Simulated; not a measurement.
Cost and result up the ladder for Cu(THT)(NH2) (C4H10CuNS) (17 atoms). The state is a singlet with charge 0. Geometry: PBE0-D4/def2-SVP.

```xyz
17

Cu   -1.9240    0.0208    0.9779
S    -0.3992   -1.4211    0.2881
C     1.1448   -0.6403    0.9430
C     1.8731   -0.0421   -0.2581
C     0.8214    0.3601   -1.2854
C    -0.0998   -0.8378   -1.4284
H     1.7312   -1.4111    1.4616
H     0.8424    0.1217    1.6735
H     2.4995    0.8077    0.0536
H     2.5449   -0.7972   -0.6985
H     0.2411    1.2250   -0.9223
H     1.2698    0.6371   -2.2524
H    -1.0717   -0.6061   -1.8838
H     0.3738   -1.6568   -1.9917
N    -3.1864    1.2710    1.3914
H    -2.7823    2.0709    1.8851
H    -3.8784    0.8982    2.0464
```

The program on 4 threads of Arm Neoverse V1 on a shared host. Times are rough, and most runs start from the orbitals of an earlier one. ωB97M-V/def2-TZVP serves as the yardstick here, not as an exact answer. Differences are given only for rows in sets of like size (and for xTB, whose basis is part of the method), since another set adds its own error. Binding counts from free atoms at the same level (Cu doublet, S triplet, C triplet, H doublet, N quartet; other spins of the atoms weren't run), without zero-point energy or a counterpoise term.

The 6-31G sets use Cartesian d functions. LC-ωPBE has ω = 0.4 bohr⁻¹. B3LYP takes the VWN-RPA correlation. Correlated methods freeze 19 core orbitals. The rows differ in basis, and correlated rows in double-zeta sets carry the largest basis error.

Correlated methods converge slowly with the basis, most of all in double-zeta sets.

```csv
level,functions,wall time
HF/6-31G,107,1.2 s
B3LYP-D4/6-31G,107,2.8 s
PBE-D4/def2-SVP,169,3 s
PBE0-D4/def2-SVP,169,4 s
PBE-D4/def2-TZVP,297,6 s
LC-ωPBE/def2-TZVP,297,7 s
PBE-D4/def2-TZVPD,369,9.5 s
PBE0-D4/def2-TZVP,297,10 s
MP2/def2-TZVP,297,10 s
LC-ωPBE/def2-TZVPD,369,12 s
r2SCAN-D4/def2-TZVP (with forces),297,13 s
PBE0-D4/def2-TZVPD,369,15 s
ωB97M-V/def2-TZVP,297,26 s
CCSD(T)/def2-SVP,169,84 s
```

Estimate what each level gives for the binding energy per atom (eV).


```
                            level  binding energy per atom (eV)  difference from ωB97M-V/def2-TZVP (eV)
                         HF/6-31G                          2.61                                       –
                   B3LYP-D4/6-31G                          3.78                                       –
                  PBE-D4/def2-SVP                          3.98                                       –
                 PBE0-D4/def2-SVP                          3.90                                       –
                 PBE-D4/def2-TZVP                          3.95                                    0.09
                LC-ωPBE/def2-TZVP                          3.84                                   -0.02
                PBE-D4/def2-TZVPD                          3.95                                    0.10
                PBE0-D4/def2-TZVP                          3.86                                    0.01
                    MP2/def2-TZVP                          3.76                                   -0.09
               LC-ωPBE/def2-TZVPD                          3.84                                   -0.01
r2SCAN-D4/def2-TZVP (with forces)                          3.86                                    0.01
               PBE0-D4/def2-TZVPD                          3.87                                    0.02
                ωB97M-V/def2-TZVP                          3.85                                    0.00
                 CCSD(T)/def2-SVP                          3.64                                       –
```
